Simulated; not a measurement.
Cm, configuration [Rn] 5f8.5 6d1 7s0.5 (fractional occupations, a model configuration).

Method: scalar-relativistic Kohn-Sham, PBE, spin-unpolarised, spherical densities, point nucleus; computed with a radial shooting solver on a logarithmic mesh with Libxc functionals.

Energy parts (eV):
| part | energy |
|---|---|
| total | -849693.14 |
| kinetic | 1020846.88 |
| electron-nucleus | -2171103.49 |
| Hartree | 314452.23 |
| exchange-correlation | -13888.76 |

Orbitals (lengths in bohr, moments of r in powers of bohr; <r^-3> diverges for s and p1/2; r(max) is where P^2 peaks):
| orbital | occ. | eigenvalue (eV) | r(max) | <r^4> | <r> | <r^-3> |
|---|---|---|---|---|---|---|
| 1s | 2 | -128979.2 | 0.007486 | 1.547e-07 | 0.01277 | - |
| 2s | 2 | -24513.04 | 0.04511 | 0.00002075 | 0.05363 | - |
| 2p | 6 | -20017.47 | 0.03909 | 0.00001985 | 0.05065 | 57120 |
| 3s | 2 | -6270.778 | 0.1281 | 0.0007306 | 0.1385 | - |
| 3p | 6 | -5036.693 | 0.1321 | 0.0009045 | 0.1439 | 14090 |
| 3d | 10 | -4042.547 | 0.1082 | 0.0007025 | 0.1312 | 1502 |
| 4s | 2 | -1634.978 | 0.2846 | 0.01444 | 0.2986 | - |
| 4p | 6 | -1232.986 | 0.3065 | 0.02056 | 0.3237 | 3790 |
| 4d | 10 | -854.8718 | 0.3092 | 0.02549 | 0.3351 | 371.3 |
| 4f | 14 | -462.9144 | 0.2663 | 0.02739 | 0.3275 | 84.52 |
| 5s | 2 | -367.0118 | 0.5848 | 0.2464 | 0.6130 | - |
| 5p | 6 | -240.2952 | 0.6525 | 0.4135 | 0.6930 | 940.1 |
| 5d | 10 | -114.0958 | 0.7318 | 0.8253 | 0.8067 | 76.23 |
| 5f | 8.5 | -1.2594 | 0.9280 | 25.59 | 1.367 | 7.628 |
| 6s | 2 | -50.8417 | 1.238 | 6.252 | 1.362 | - |
| 6p | 6 | -21.8921 | 1.507 | 17.99 | 1.734 | 136.6 |
| 6d | 1 | -0.6766 | 2.630 | 2512 | 4.754 | 1.915 |
| 7s | 0.5 | -3.6274 | 3.459 | 674.4 | 4.205 | - |

The highest occupied level is 6d at -0.677 eV. The density falls to 0.001 e/bohr^3 at r = 4.82 bohr.

Run time: the calculation behind this needed 0.5 s on one thread (processor not recorded).
